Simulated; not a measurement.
The gradient vanishes at this geometry of Be2Br4 (point group Cs).

```xyz
6

Be    -0.4125     0.0000    -1.3512
Be     0.2628     0.0000     0.6972
Br     1.6965     0.0000    -1.1550
Br    -1.1414     1.7086    -0.4071
Br    -1.1414    -1.7086    -0.4071
Br     0.7359     0.0000     2.6232
```
Charge 0, spin multiplicity 1.

Question: Is this stationary point a minimum or a saddle point for B3LYP (VWN5)-D3(BJ)/def2-TZVP, restricted as run? Give the evidence from the Hessian.

Answer: First-order saddle, 115i cm⁻¹. Modes (cm⁻¹): 115i, 47, 78, 94, 142, 147, 156, 218, 483, 578, 614, 815. The lowest imaginary mode moves mainly Be2. Stepping along it and relaxing lowers the energy by 22.3 kcal/mol: the atoms rearrange to a network that is planar, 6 bonds (2 Be with 3 neighbours, 2 Br with 1 neighbour, 2 Br with 2 neighbours), and the point group is then D2h (minimum). The finite-difference Hessian keeps the D3 coordination weights fixed.
